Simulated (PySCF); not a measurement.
These 9 structures share the formula C5H10Se. Level of theory: PySCF 2.14.0, PBE0-D3(BJ)/def2-SVP geometry optimisation, gas phase. Energies are electronic, without zero-point or thermal terms, for one conformer each. No frequencies were run at this level. Point groups hold within 0.08 Å.

Question: Order them by energy at this level, lowest first, and give relative energies in kcal/mol.
A. `[CH2:1]=[CH:2][CH2:3][Se:4][CH2:5][CH3:6]` with C1–C2–C3–Se4 108°, C2–C3–Se4–C5 73°, C3–Se4–C5–C6 -94°
B. `[CH2:1]=[CH:2][Se:3][CH2:4][CH2:5][CH3:6]` with C1–C2–Se3–C4 -154°, C2–Se3–C4–C5 72°, Se3–C4–C5–C6 179°
C. `[CH3:1][CH2:2][Se:3][CH:4]1[CH2:5][CH2:6]1` with C1–C2–Se3–C4 67°, C2–Se3–C4–C5 67°
D. `[CH3:1][C@@H:2]1[CH2:3][CH2:4][CH2:5][Se:6]1` with C1–C2–C3–C4 -162°, C2–C3–C4–C5 53°, C3–C4–C5–Se6 -39°, C4–C5–Se6–C2 14°
E. `[CH3:1][CH2:2]/[CH:3]=[CH:4]/[Se:5][CH3:6]` with C1–C2–C3–C4 116°, C3–C4–Se5–C6 1°
F. `[CH3:1][CH2:2]/[CH:3]=[CH:4]\[Se:5][CH3:6]` with C1–C2–C3–C4 -119°, C3–C4–Se5–C6 178°
G. `CC(C)(C)C=[Se]`
H. `[CH3:1][CH2:2][C:3](=[Se:4])[CH2:5][CH3:6]` with C1–C2–C3–Se4 6°, C2–C3–C5–C6 91°
I. `[CH3:1][CH2:2][CH2:3][C:4]([CH3:5])=[Se:6]` with C1–C2–C3–C4 179°, C2–C3–C4–C5 -89°

Answer: D (0.0), H (18.1), I (18.7), G (21.9), E (24.4), F (24.9), B (27.1), C (27.4), A (28.2).

As drawn, the highest has a C=C bond outside aromatic rings, which the lowest lacks. Neighbours under 2.5 kcal/mol apart (CCC(=[Se])CC and CCCC(C)=[Se]; CC(C)(C)C=[Se] and CC/C=C/[Se]C; CC/C=C/[Se]C and CC/C=C\[Se]C; CC/C=C\[Se]C and C=C[Se]CCC; others) can change places with a better method, another conformer or zero-point energy. CC/C=C/[Se]C and CC/C=C\[Se]C are stereoisomers, 0.5 kcal/mol apart in the conformers taken.

| SMILES | E (Eh) | E rel (kcal/mol) | dipole (D) | point group | A, B, C (MHz) |
| --- | --- | --- | --- | --- | --- |
| C[C@@H]1CCC[Se]1 | -2597.17041 | 0.0 | 1.88 | C1 | 2803, 2585, 1452 |
| CCC(=[Se])CC | -2597.14165 | 18.1 | 2.66 | C1 | 2321, 1895, 1148 |
| CCCC(C)=[Se] | -2597.14069 | 18.7 | 2.79 | C1 | 4022, 1084, 909.0 |
| CC(C)(C)C=[Se] | -2597.13548 | 21.9 | 2.36 | – | 4449, 1151, 1143 |
| CC/C=C/[Se]C | -2597.13158 | 24.4 | 1.28 | C1 | 5996, 887.2, 815.8 |
| CC/C=C\[Se]C | -2597.13069 | 24.9 | 1.02 | C1 | 6448, 1039, 953.0 |
| C=C[Se]CCC | -2597.12721 | 27.1 | 1.51 | C1 | 3976, 1222, 995.8 |
| CC[Se]C1CC1 | -2597.12678 | 27.4 | 1.52 | C1 | 3563, 1697, 1301 |
| C=CC[Se]CC | -2597.12549 | 28.2 | 1.41 | C1 | 3044, 1526, 1142 |

Question: How do the relative energies change in single points at PBE0/pcSseg-1 (no added dispersion term) on the same geometries?

Answer: 
```tsv
SMILES	PBE0-D3(BJ)/def2-SVP (kcal/mol)	PBE0/pcSseg-1 (kcal/mol)	shift
C[C@@H]1CCC[Se]1	0.0	0.0	0.0
CCC(=[Se])CC	18.1	16.5	-1.6
CCCC(C)=[Se]	18.7	16.8	-1.9
CC(C)(C)C=[Se]	21.9	20.0	-1.9
CC/C=C/[Se]C	24.4	21.8	-2.6
CC/C=C\[Se]C	24.9	22.3	-2.6
C=C[Se]CCC	27.1	24.4	-2.7
CC[Se]C1CC1	27.4	26.2	-1.2
C=CC[Se]CC	28.2	25.5	-2.7
```

Each column counts from its own lowest isomer. The lowest isomer stays, but the order above it changes; the largest shift is 2.7 kcal/mol.

Wall time of the runs with 16 atoms in the input: PBE0/pcSseg-1 NMR shielding (9 runs), 18 to 37 s each; PBE0-D3(BJ)/def2-SVP geometry optimisation (9 runs), 43 s to 1.8 min each. They ran on one thread (processor not recorded). This isn't a like-for-like benchmark.
